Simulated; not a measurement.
Exchange energies: the exact (Fock) value of the Kohn-Sham orbitals and density-functional approximations, as 100 (|E| - |E exact|)/|E exact|, negative where the magnitude is too small. Species: Sr+ [Kr] 5s1; Ge4+ [Ar] 3d10; Pu32+ [Kr] 4d10 4f14 5s2; Np64+ [Ar] 3d10 4s1. Method: non-relativistic Kohn-Sham, exchange-only B88, spin-polarised, spherical densities, point nucleus; computed with a radial shooting solver on a logarithmic mesh with Libxc functionals. Every spin shell is full or empty, so the densities are truly spherical. Functionals are evaluated on that one density, not self-consistently.

exact (hartree): Sr+ -101.753; Ge4+ -76.3113; Pu32+ -411.610; Np64+ -287.582
LDA: Sr+ -5.43; Ge4+ -5.79; Pu32+ -3.86; Np64+ -5.21
B88: Sr+ +0.05; Ge4+ +0.14; Pu32+ 0.00; Np64+ -0.14
PBEsol: Sr+ -2.49; Ge4+ -2.57; Pu32+ -1.84; Np64+ -2.49
revPBE: Sr+ -0.25; Ge4+ -0.13; Pu32+ -0.30; Np64+ -0.42
PW91: Sr+ +0.01; Ge4+ +0.08; Pu32+ -0.04; Np64+ -0.23
PW86: Sr+ -0.01; Ge4+ +0.16; Pu32+ -0.46; Np64+ -0.43
SOGGA: Sr+ -2.51; Ge4+ -2.59; Pu32+ -1.85; Np64+ -2.51
B86b: Sr+ +0.05; Ge4+ +0.14; Pu32+ -0.07; Np64+ -0.20
EV93: Sr+ -0.08; Ge4+ +0.25; Pu32+ -0.44; Np64+ -0.23
APBE: Sr+ +0.40; Ge4+ +0.52; Pu32+ +0.17; Np64+ +0.11
SCAN: Sr+ +0.24; Ge4+ +0.28; Pu32+ -0.05; Np64+ +0.01
MS2: Sr+ -0.46; Ge4+ -0.34; Pu32+ -0.75; Np64+ -0.81

Run times: 4 timed runs behind this took 0.21 to 0.32 s of wall time each, on one thread of Arm Neoverse N1. The hosts were shared with other jobs, which can slow a run.
